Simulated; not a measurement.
`CCC(CC(F)(F)C(C)(F)F)S(C)(=O)=O` was relaxed with r2SCAN-D4 (def2-SVP) in these states: charge -1 doublet, neutral singlet. The geometries follow in no particular order.

A:

Cartesian coordinates in Å:
```
C 2.150 1.388 -0.851
C 0.802 1.992 -0.457
C -0.170 0.861 -0.111
C -0.883 0.268 -1.320
C -1.118 -1.231 -1.265
F -1.831 -1.570 -2.410
F -1.935 -1.550 -0.209
C 0.107 -2.087 -1.179
C 0.636 -2.672 0.060
F 1.036 -1.693 -2.098
F 1.521 -0.540 1.632
S -1.377 1.385 1.184
C -1.205 0.082 2.404
O -2.752 1.382 0.632
O -0.885 2.627 1.825
H 2.480 0.743 -0.016
H 2.069 0.751 -1.749
H 2.904 2.167 -1.052
H 0.385 2.644 -1.250
H 0.929 2.621 0.437
H 0.457 0.127 0.474
H -1.866 0.746 -1.474
H -0.273 0.441 -2.222
H 1.074 -1.860 0.746
H 1.425 -3.405 -0.177
H -0.173 -3.176 0.610
H -1.801 -0.777 2.069
H -0.115 -0.170 2.425
H -1.590 0.505 3.342
```

B:

```xyz
29

C     1.944    2.308    0.894
C     1.745    1.712   -0.496
C     0.606    0.685   -0.546
C     0.992   -0.605    0.175
C    -0.088   -1.545    0.664
F     0.510   -2.491    1.448
F    -0.684   -2.220   -0.365
C    -1.222   -0.918    1.503
C    -2.064   -1.903    2.260
F    -0.651   -0.017    2.355
F    -2.015   -0.196    0.645
S     0.238    0.366   -2.339
C    -1.507   -0.037   -2.436
O     1.015   -0.815   -2.750
O     0.395    1.646   -3.050
H     1.023    2.793    1.254
H     2.236    1.555    1.644
H     2.738    3.069    0.873
H     2.673    1.234   -0.855
H     1.512    2.512   -1.215
H    -0.311    1.141   -0.139
H     1.652   -1.201   -0.477
H     1.563   -0.339    1.077
H    -2.878   -1.356    2.754
H    -1.452   -2.419    3.010
H    -2.484   -2.640    1.562
H    -1.720   -0.945   -1.864
H    -2.089    0.822   -2.077
H    -1.679   -0.196   -3.510
```

**Question.** Judge from the bond lengths which geometry belongs to which state (an estimate).

**Answer.** A is the charge -1 doublet (C8–F11 3.507 Å, C9–H24 1.149 Å, C5–C8 1.496 Å); B is the neutral singlet (C8–F11 1.374 Å, C9–H24 1.099 Å, C5–C8 1.544 Å).

The charge -1 doublet has come apart into loosely held pieces.

Of two timed runs behind this (r2SCAN-D4/def2-SVP relaxation; inputs of 29 atoms), the shorter needed 3.2 min of wall time and the longer 14 min, on 4 threads of Arm Neoverse V2. Launch command: `dft run in.yaml --threads 4 --pin off --events-out ev --progress --plain --max-ram 6963MiB`. The hosts were shared, so the times are rough. The program was a development build.
